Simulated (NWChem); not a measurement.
```json
[
 {"": "A", "SMILES": "Oc1ccsc1", "formula": "C4H4OS", "geometry optimised at": "PBE0/def2-SVP"},
 {"": "B", "SMILES": "[O]=[Mo](=[O])([F])[Cl]", "formula": "MoO2ClF", "geometry optimised at": "PBE0/def2-SVP"},
 {"": "C", "SMILES": "[F][HfH]([F])[F]", "formula": "HfHF3", "geometry optimised at": "PBE0/def2-SVP"},
 {"": "D", "SMILES": "[F][W]([F])([F])(=[S])[F]", "formula": "WSF4", "geometry optimised at": "PBE0/def2-SVP"}
]
```

Problem. Rank by dipole moment, lowest first, as NWChem gives it at B3LYP/def2-SVP; def2 core potentials past Kr. Flexible species stand in one conformer each, which need not be the lowest.

Solution. C (0.11 D), D (0.78 D), B (1.11 D), A (1.82 D)
